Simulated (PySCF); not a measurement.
Here is a job for PySCF.
```python
from pyscf import gto, scf

mol = gto.M(
    atom='''
Ge    0.00262673   -0.01192623    1.28932309
I     1.98292836   -3.38253317   -1.76755537
I    -1.10438024    1.89168638   -0.36951650
''',
    basis='3-21g',
    charge=-1,
    spin=1,
    verbose=3,
)

mf = scf.UHF(mol)
mf.kernel()
mo_i, mo_e, stable_i, stable_e = mf.stability(internal=True, external=True, return_status=True, nroots=6, tol=1e-6)
print('internally stable:', stable_i, ' externally stable:', stable_e)
if not stable_i:
    umf = mf.copy()
    umf.scf_summary = {}
    umf.kernel(umf.make_rdm1(mo_i, mf.mo_occ))
mf.analyze()
```

Question: Predict the number of basis functions from HF/3-21G in PySCF.

Answer: 84

Question: Predict the <S^2> from HF/3-21G.

Answer: 0.756

Question: What is the computed total energy (HF/3-21G)?

Answer: -15840.0448 Eh

Question: Give the nuclear repulsion energy at the level HF/3-21G.

Answer: 743.4857 Eh

Question: Predict the HOMO energy from HF/3-21G.

Answer: -3.13 eV

These values belong to the state on which the SCF converged, which isn't shown to be the lowest.

Question: Roughly what does it cost on one core?

Answer: very roughly 14 core-seconds.
